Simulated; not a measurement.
Input (RI-MP2/aug-cc-pVTZ):
A basis named .json is the Basis Set Exchange file of that set.

Input:
```yaml
crystal:
  periodic: [false, false, false]
  atoms:
    - {symbol: C, position_ang: [-1.60374696, -0.08006989, 1.23581037]}
    - {symbol: N, position_ang: [-1.26345571, 0.10514128, -0.16069775]}
    - {symbol: C, position_ang: [-2.41215941, 0.45435675, -0.97449270]}
    - {symbol: B, position_ang: [0.01358359, -0.06299352, -0.75531838]}
    - {symbol: N, position_ang: [1.26806943, -0.12653727, -0.09584900]}
    - {symbol: C, position_ang: [1.55882730, 0.28838358, 1.26195687]}
    - {symbol: C, position_ang: [2.44405442, -0.60226900, -0.79903635]}
    - {symbol: H, position_ang: [-0.81520337, -0.61012285, 1.76237348]}
    - {symbol: H, position_ang: [-2.51616525, -0.68128857, 1.31693146]}
    - {symbol: H, position_ang: [-1.79436008, 0.86851616, 1.75489618]}
    - {symbol: H, position_ang: [-2.12395011, 0.50767247, -2.02205375]}
    - {symbol: H, position_ang: [-2.82872834, 1.42749412, -0.68531433]}
    - {symbol: H, position_ang: [-3.21199370, -0.28899847, -0.86848995]}
    - {symbol: H, position_ang: [0.03504438, -0.16251732, -1.94864979]}
    - {symbol: H, position_ang: [2.46955344, 0.89744951, 1.27492758]}
    - {symbol: H, position_ang: [0.75356611, 0.89596387, 1.66497854]}
    - {symbol: H, position_ang: [1.72795759, -0.56057650, 1.93742755]}
    - {symbol: H, position_ang: [2.84713185, -1.51283985, -0.33801633]}
    - {symbol: H, position_ang: [2.19327767, -0.82917712, -1.83291984]}
    - {symbol: H, position_ang: [3.24180370, 0.15075547, -0.78910079]}
basis:
  gaussian:
    orbitals: aug-cc-pVTZ
    fitting: {mean_field: def2-universal-jkfit, correlation: aug-cc-pVTZ-RIFIT.json}
total_charge: 1
magnetization: {spin_polarized: true, initial_magnetization: 1}
correlation: {method: mp2, electrons: outside_noble_gas}
```

Output:

```
Functional definition: HF
integrals: 2.10 GiB planned
763 factors; integrals over basis functions are off by at most 9.4e-1 eV
1.86 GiB of device memory are held for the factors and their scratch space
mean field: 4.10 GiB planned
mean field evaluation 1: about -7950.6043 eV, gradient 4.0e1 eV
mean field evaluation 2: about -7957.5670 eV, gradient 2.0e1 eV
mean field evaluation 4: about -7959.7407 eV, gradient 2.4e0 eV
mean field evaluation 8: about -7959.8946 eV, gradient 1.2e-3 eV
mean field evaluation 16: about -7959.7023 eV, gradient 1.8e0 eV
mean field -7959.89456064 eV, -292.5207296932 hartree, gradient 1.7e-6 eV, S^2 0.942066; 2 other end points of the search recorded, 0 dependent functions left out
7 core orbitals not correlated
1340 factors; their error is unknown
reference -7959.89456064 eV, -292.5207296932 hartree; 21, 20 occupied and 593, 594 virtual orbitals, 1340 factors
second order -32.79053418 eV of doubles, -0.00000000 eV of singles
Total energy: -7992.68509482 eV, -293.7257595982 hartree
```

This state (charge 1, doublet) is run at the relaxed geometry of the species with charge 0 and multiplicity 1.

The determinant is spin-contaminated: <S^2> is 0.94 against 0.75 for a pure state.
